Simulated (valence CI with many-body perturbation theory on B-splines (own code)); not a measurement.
# Pa IX in brief

Level of theory: relativistic CI+MBPT: five valence electrons over a frozen Dirac-Fock core [Xe] 4f14 5d10, radial functions for each j: 7 s, 7 p, 7 d, 7 f, 4 g, 2 h, with the one-electron correlation potential Σ1, the two-electron term Σ2, the three-electron term Σ3, Breit, model QED; selected CI, second order for the rest, scaled by the run's own slope (own B-spline code, finite nucleus).

No measured spectrum was set against this ion. As an estimate, levels hold to about 250 cm⁻¹ or 0.2 % of their energy and the worst to 1 %, as in measured heavy ions of charge 2 to 7; those with d or f electrons hold less well. Core correlation moves these levels by up to 23000 cm⁻¹, and in measured spectra 5 to 20 % of such shifts remained as error; rates that hang on mixing are uncertain with them. Among the levels kept, up to 890 cm⁻¹ of a level comes from second order outside the variational space, and about a tenth of that is noise between levels of different J, which matters for small intervals.

Levels are named by their leading jj configuration (3d3/2^4 stands for four electrons in 3d with j = 3/2), which in mixed levels can hold well under half, so a name can repeat and another be missing.

Rates and lifetimes use the calculated energies. Strong lines usually hold to 10 to 20 %, long lifetimes can be off by a factor of two.

(1) What is the ground level?

(2) Among levels below 291210 cm⁻¹, which E1 lines absorb most strongly from the ground level?

(3) What is the ionisation energy?

(4) Name the longest-lived excited levels whose lifetime is computed, and their main decay.

(5) How well does LS coupling describe the low levels?

## Answers

(1) (6s^2 6p1/2^2 6p3/2) J=3/2, composition 42 % 6s²6p³ ²P° + 31 % 6s²6p³ ⁴S° + 25 % 6s²6p³ ²D°, g = 1.404.

(2) to (6s^2 6p1/2^2 6d5/2) J=5/2 at 40.33 nm, f = 0.643; to (6s 6p1/2^2 6p3/2^2) J=3/2 at 38.27 nm, f = 0.297; to (6s 6p1/2^2 6p3/2^2) J=1/2 at 38.42 nm, f = 0.0521.

(3) 113.01 eV; NIST lists 111 ± 2.2 eV (theoretical).

(4) (5f7/2 6s^2 6p1/2 6p3/2) J=11/2 at 184640 cm⁻¹ lives 2.26 ms, mostly by E2 to (5f7/2 6s^2 6p1/2^2) J=7/2; (5f7/2 6s^2 6p1/2^2) J=7/2 at 99702 cm⁻¹ lives 1.23 ms, mostly by E2 to (6s^2 6p1/2^2 6p3/2) J=3/2; (6s^2 6p1/2 6p3/2^2) J=5/2 at 83539 cm⁻¹ lives 984 μs, mostly by M1 to (6s^2 6p1/2^2 6p3/2) J=3/2.

(5) Among the lowest 20 levels the leading LS term, summed over configurations, holds 51 % on average. For single configurations the figures are 49 % in LS and 79 % in jj coupling. Terms mix most in the J = 7/2 level at 99702 cm⁻¹, where the leading one holds 29 %.

Time and hardware: the calculation behind this needed 15 min of wall time on one thread of Intel Xeon at 2.3 GHz. The host was shared with other jobs, which can slow a run.
